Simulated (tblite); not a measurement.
Species: C₉H₁₀O.
Z-matrix (Å and degrees, GFN2-xTB geometry), rows numbered from 1:
```
C 
C   1  1.4818
C   2  1.3445  1  126.09
C   3  1.4608  2  125.86  1  -179.91
C   4  1.3435  3  108.71  2  -179.98
C   5  1.4611  4  108.82  3    -0.00
C   6  1.4659  5  127.25  4   179.98
C   7  1.5102  6  115.87  5    -0.02
O   7  1.2139  6  122.02  5   179.96
C   6  1.3607  5  108.23  4     0.00
H   1  1.0851  2  112.00  3    -0.17
H   1  1.0906  2  109.70  3  -121.56
H   1  1.0907  2  109.68  3   121.15
H   2  1.0841  1  115.53  3  -179.97
H   4  1.0742  3  123.67  2     0.07
H   5  1.0742  4  126.51  3  -179.97
H   8  1.0880  7  109.71  6   -59.67
H   8  1.0881  7  109.75  6    59.51
H   8  1.0867  7  109.73  6   179.92
H  10  1.0726  3  126.09  2     0.01
```

Method: GFN2-xTB as coded in tblite; computed harmonic values from a numerical Hessian at the method's own geometry, unscaled. Against measured fundamentals such values can be off by several per cent, at times by over 20. One conformer, not necessarily the lowest.

Harmonic wavenumbers (cm⁻¹): 38.5, 94.7, 127.6, 133.2, 149.3, 172.2, 232.5, 286.8, 361.2, 448.9, 497.0, 501.0, 593.7, 600.0, 633.3, 679.1, 771.1, 819.7, 846.6, 859.3, 889.1, 917.1, 986.6, 989.7, 1008.3, 1018.7, 1073.2, 1097.0, 1140.2, 1162.6, 1207.2, 1268.4, 1324.8, 1347.6, 1363.5, 1389.3, 1453.7, 1458.7, 1463.2, 1463.9, 1528.8, 1588.2, 1669.8, 1715.8, 2989.1, 3006.8, 3024.6, 3028.2, 3040.2, 3056.9, 3073.2, 3133.9, 3148.8, 3162.8.

A = 3011, B = 780.0, C = 624.3 MHz; mass 134.073 u (most abundant isotopes); point group Cs, symmetry number 1.

Q: What is the zero-point energy?

A: Half the sum of the wavenumbers: 35018 cm⁻¹ = 100.12 kcal/mol.

Q: Give the ideal-gas entropy at 273.15 K and 1 bar in the rigid-rotor, harmonic-oscillator model (classical rotation).

A: Translation 40.18, rotation 29.51, vibration 27.32: S = 97.0 cal/(mol K).

Q: And Cp and H(273.15 K) − H(0)?

A: Cp = 36.97 cal/(mol K), of which vibrations give 29.02 (their classical limit is 54 R = 107.3); H(273.15 K) − H(0) = 6.15 kcal/mol without the zero-point energy, 3.98 from vibrations.

Q: What must be added to the electronic energy to get the Gibbs energy at 273.15 K and 1 bar?

A: ZPE + [H(273.15 K) − H(0)] − T·S = 100.12 + 6.15 − 26.50 = 79.77 kcal/mol.

Q: Blend soft modes into free rotors: weight 1/[1 + (100 cm⁻¹/ν̃)⁴] for the oscillator and the rest for a rotor with moment μB/(μ + B), μ = h/(8π²ν), B = 10⁻⁴⁴ kg m². What vibrational entropy results?

A: 25.45 cal/(mol K) in place of 27.32, which changes −T·S at 273.15 K by +0.51 kcal/mol.

Hindered rotation and anharmonicity are outside this model. Other conformers, if any are populated, would add a mixing term that is left out.

Time and hardware: the GFN2-xTB harmonic vibrations run behind this (20 atoms in its input) took 0.71 s (wall time) on one thread of Arm Neoverse V2. The host was shared with other jobs.
